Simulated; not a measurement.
A set of 12 reactions (redistribution), with CCSD(T)/CBS values in kJ/mol:

```
                                                                                 reaction      ΔE
                         `F[BH][GaH][F]` + `O[SiH2]OCS` → `[F][GaH][CH2]S` + `O[SiH2]OBF`  -250.1
        `O[SiH](O)[CH2][GeH3]` + `O[SiH](Cl)Cl` → `O[SiH](O)[SiH](Cl)Cl` + `O[CH2][GeH3]`   250.3
               `F[SiH]([AlH2])[AlH][Cl]` + `CNBO` → `OB[SiH](F)[AlH2]` + `C[NH][AlH][Cl]`    67.8
                `O[CH2][AlH][Cl]` + `C[SiH2]N[SiH2]O` → `O[SiH2][AlH][Cl]` + `C[SiH2]NCO`   106.4
                        `[SiH3]C[SiH2]Br` + `FCC[SiH3]` → `F[SiH2]C[SiH3]` + `[SiH3]CCBr`   -70.2
`C[Si](C)([SiH3])Cl` + `C[B]([AlH2])[GeH3]` → `C[Si]([AlH2])([SiH3])Cl` + `C[B](C)[GeH3]`   -29.3
                      `C[Se][SiH](F)Cl` + `N=CC[SiH3]` → `C[Se]C=N` + `F[SiH](Cl)C[SiH3]`    43.3
      `C/C([SiH3])=N\[SiH3]` + `CO[SiH2][AlH2]` → `[AlH2][SiH2]O[SiH3]` + `CC(C)=N[SiH3]`  -194.5
          `O[SiH2]OC[SiH3]` + `N[SiH2][O][GeH3]` → `O[SiH2][O][GeH3]` + `N[SiH2]OC[SiH3]`    -8.5
                                            `FBC(F)Cl` + `O[SiH]` → `OBC(F)Cl` + `F[SiH]`   -34.7
                    `O[SiH2]OC[SiH3]` + `CO[SiH](C)S` → `CO[SiH](C)[SiH3]` + `O[SiH2]OCS`    90.9
                `C[SiH](Cl)[SnH3]` + `[OH][GeH2][F]` → `C[SiH](F)Cl` + `[OH][GeH2][SnH3]`   -89.7
```

Computed with an electronic-structure code on PBE0-D4/def2-TZVP structures; ΔE is electronic, products minus reactants. CBS: MP2 limit from def2 TZ/QZ plus the TZ coupled-cluster correction, frozen cores. This one scheme is used for every species. DFT in def2-TZVPP. B3LYP here is the variant with VWN-RPA as its local correlation; programs differ in this. def2 core potentials past Kr. For Br, Ga, Ge, Se, Sn outer-core shells are correlated without core-valence functions, which leaves a few kJ/mol of doubt a bond. Scalar relativity is left out up to krypton. Each species was taken in one conformer, which may not be the lowest. Close contacts that the SMILES don't draw, and that count in the energies: S···Ga 2.77 Å in `[F][GaH][CH2]S`; Cl···Al 2.51 Å in `F[SiH]([AlH2])[AlH][Cl]`.

(1) Give the mean, mean absolute and largest difference (level minus CCSD(T)/CBS, kJ/mol) for: PBE-D4, PBE0-D4, B3LYP-D4, ωB97X-V, PBE, r2SCAN, PBE0, HF/def2-TZVPP, SCS-MP2/def2-TZVPP, CCSD(T)/def2-TZVPP, MP2/def2-QZVPP, SCS-MP2/def2-QZVPP, MP2/CBS(def2), CCSD/CBS(def2). (Best estimate.)

The largest T1 diagnostic in the set is 0.016, for `O[SiH]` (customary mark 0.02).

CCSD(T)/CBS is a level of theory with its own doubt, and the functionals carry their triple-zeta basis error, so these figures describe this set and don't rank the functionals.

Results:

(1) The program gave:
```
             level  mean  mean absolute  largest
            PBE-D4   0.5           13.9    -32.2
           PBE0-D4   0.7            9.5    -19.9
          B3LYP-D4  -0.4            5.1    -16.2
           ωB97X-V   0.7            5.4     14.7
               PBE  -0.2           13.6    -32.2
            r2SCAN   0.3            4.3      7.7
              PBE0   0.1            9.1    -19.6
     HF/def2-TZVPP  -1.1            5.8    -22.4
SCS-MP2/def2-TZVPP  -0.3            4.0     -8.4
CCSD(T)/def2-TZVPP  -0.3            2.0     -5.2
    MP2/def2-QZVPP   0.4            5.3     14.9
SCS-MP2/def2-QZVPP  -0.2            4.2     -8.3
     MP2/CBS(def2)   0.6            5.1     14.6
    CCSD/CBS(def2)  -0.4            1.5     -4.4
```

Wall times of runs on species here (3 to 15 atoms): PBE-D4/def2-TZVPP single point (46 runs), 0.4 to 9 s each on 2 to 4 threads, plus one NVIDIA H100 GPU for 6 of the runs; B3LYP-D4/def2-TZVPP single point (46 runs), 0.4 to 11 s each on 2 to 4 threads, plus one NVIDIA H100 GPU for 6 of the runs; CCSD(T)/def2-QZVPP single point (4 runs), 3.1 s to 1.9 min each on 2 to 4 threads, plus one NVIDIA H100 GPU for 2 of the runs; MP2/def2-QZVPP single point (42 runs), 3.1 to 44 s each on 2 to 4 threads, plus one NVIDIA H100 GPU for 6 of the runs; PBE0-D4/def2-TZVP relaxation (46 runs), 2.1 s to 5.1 min each on 2 to 4 threads, plus one NVIDIA H100 GPU for 6 of the runs; PBE0-D4/def2-TZVP vibrational analysis (26 runs), 3.7 s to 5.1 min each on 2 to 4 threads. They ran on various AMD EPYC, Arm Neoverse and Intel Xeon processors (where recorded). Some hosts and some GPUs were shared with other jobs. The program was a development build.
